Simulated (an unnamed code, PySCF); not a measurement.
Molecule: LiOH (charge 0, triplet). SMILES of the parent species: [Li][OH]
Coordinates optimised at B3LYP-D3(BJ)/def2-TZVP (unnamed code):
```
O
H 1 0.9899
Li 1 2.0001 2 111.23
```
Charge 0, spin multiplicity 3.

Dipole moments at this geometry, in debye (magnitudes).

```
level               program  dipole (D)
------------------  -------  ----------
HF/def2-TZVPD         PySCF  (withheld)
SVWN5/def2-TZVPD    unnamed        1.50
BLYP/def2-TZVPD     unnamed        1.72
revPBE/def2-TZVPD   unnamed        2.23
r2SCAN/def2-TZVPD   unnamed        2.40
BHLYP/def2-TZVPD    unnamed        2.65
TPSSh/def2-TZVPD      PySCF        2.51
r2SCANh/def2-TZVPD  unnamed        2.50
r2SCAN0/def2-TZVPD  unnamed        2.62
M06-2X/def2-TZVPD     PySCF        2.31
LC-wPBE/def2-TZVPD  unnamed        3.52
wB97X-V/def2-TZVPD  unnamed        3.25
CCSD(T)/def2-SVPD   unnamed  (withheld)
```

### Question
Fill in the missing entries.

### Answer

- HF/def2-TZVPD, dipole (D): 3.86
- CCSD(T)/def2-SVPD, dipole (D): 3.15
